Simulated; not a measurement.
The gradient vanishes at this geometry of S2H2 (point group C2v).

```xyz
4

S      0.0000    -0.5747    -1.0668
S      0.0000    -0.5747     1.0668
H      0.0000     0.7684    -1.2176
H      0.0000     0.7684     1.2176
```
Charge 0, spin multiplicity 1.

Question: Is this stationary point a minimum or a saddle point for PBE/def2-TZVP, restricted? Give the evidence from the Hessian.

Answer: First-order saddle, 487i cm⁻¹. Modes (cm⁻¹): 487i, 477, 765, 858, 2625, 2642. The lowest imaginary mode moves mainly H4, H3. Stepping along it and relaxing lowers the energy by 8.58 kcal/mol: the network is kept, and the end is a twisted (dihedral 91°) chain H–S–S–H, SMILES SS (that point against this one: S–S 2.07 against 2.13 Å; H–S–S–H torsions 91° against 0°), and the point group is then C2 (minimum).
